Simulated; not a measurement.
Task: The mean radii <r> (bohr) of the occupied orbitals of an atom or ion are listed with their occupations. All-electron calculation, Dirac Kohn-Sham, PBEsol, spin-unpolarised, spherical densities, finite nucleus; Fermi nuclear charge, rms radius of each element as measured or else 0.836 A^(1/3) + 0.57 fm. Program: a radial shooting solver on a logarithmic mesh with Libxc functionals.

| orbital | occ. | <r> |
|---|---|---|
| 1s1/2 | 2 | 0.01345 |
| 2s1/2 | 2 | 0.05563 |
| 2p1/2 | 2 | 0.04495 |
| 2p3/2 | 4 | 0.05531 |
| 3s1/2 | 2 | 0.1449 |
| 3p1/2 | 2 | 0.1359 |
| 3p3/2 | 4 | 0.1546 |
| 3d3/2 | 4 | 0.1332 |
| 3d5/2 | 6 | 0.1387 |
| 4s1/2 | 2 | 0.3147 |
| 4p1/2 | 2 | 0.3126 |
| 4p3/2 | 4 | 0.3494 |
| 4d3/2 | 4 | 0.3457 |
| 4d5/2 | 6 | 0.3567 |
| 4f5/2 | 6 | 0.3449 |
| 4f7/2 | 8 | 0.3503 |
| 5s1/2 | 2 | 0.6540 |
| 5p1/2 | 2 | 0.6794 |
| 5p3/2 | 4 | 0.7591 |
| 5d3/2 | 4 | 0.8494 |
| 5d5/2 | 6 | 0.8779 |
| 6s1/2 | 2 | 1.455 |
| 6p1/2 | 2 | 1.630 |
| 6p3/2 | 4 | 1.873 |
| 5f5/2 | 5 | 1.449 |
| 6f5/2 | 1 | 8.890 |

Name the element and its charge. Open shells, if any, fill j = l - 1/2 first.

Result: Z = 93, neptunium, charge +1: Np+ in [Rn] 5f5 6f1. The 1s radius gives Z: for a bare nucleus <r> = (2 gamma + 1)/(2Z) with gamma = sqrt(1 - (Z/c)^2), 0.01327 bohr for Z = 93, and screening makes it slightly larger (0.01345 here). The occupations add up to 92, and the charge is Z minus that.

The calculation behind this took 0.29 s of wall time on one thread (processor not recorded).
